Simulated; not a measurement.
Species: No. Configuration: [Rn] 5f13.5 6d0.5 7s2 (fractional occupations, a model configuration). Calculated with a radial shooting solver on a logarithmic mesh with Libxc functionals: scalar-relativistic Kohn-Sham, r2SCAN, spin-unpolarised, spherical densities, finite nucleus; meta-GGA in the generalised Kohn-Sham scheme; Fermi nuclear charge, rms radius 5.9 fm (estimated from 0.836 A^(1/3) + 0.57 fm).

Unscreened Slater integrals over Kohn-Sham orbitals (cm^-1).

| integral | value |
|---|---|
| F0(6d,6d) | 56507 |
| F2(6d,6d) | 26456 |
| F4(6d,6d) | 16616 |
| F0(6d,7s) | 54558 |
| G2(6d,7s) | 23649 |
| F0(6d,5f) | 77781 |
| F2(6d,5f) | 17959 |
| F4(6d,5f) | 8471.2 |
| G1(6d,5f) | 8794.2 |
| G3(6d,5f) | 6422.7 |
| G5(6d,5f) | 4785.9 |
| F0(6d,6p) | 74746 |
| F2(6d,6p) | 28068 |
| G1(6d,6p) | 27500 |
| G3(6d,6p) | 16814 |
| F0(7s,7s) | 53869 |
| F0(7s,5f) | 69241 |
| G3(7s,5f) | 2954.7 |
| F0(7s,6p) | 67188 |
| G1(7s,6p) | 6237.1 |
| F0(5f,5f) | 194660 |
| F2(5f,5f) | 95678 |
| F4(5f,5f) | 62332 |
| F6(5f,5f) | 45744 |
| F0(5f,6p) | 147240 |
| F2(5f,6p) | 62110 |
| G2(5f,6p) | 38627 |
| G4(5f,6p) | 28586 |
| F0(6p,6p) | 128110 |
| F2(6p,6p) | 69643 |

Derived for the open shells (J is the average intra-shell exchange parameter used in DFT+U). 5f: F4/F2 = 0.651, F6/F2 = 0.478, J = (286 F2 + 195 F4 + 250 F6)/6435 = 7918 cm^-1. 6d: Racah B = F2/49 - 5 F4/441 = 351.5 cm^-1, C = 35 F4/441 = 1319 cm^-1, C/B = 3.75, F4/F2 = 0.628, J = (F2 + F4)/14 = 3077 cm^-1.

The calculation behind this took 0.13 s (wall time) on one thread (processor not recorded).
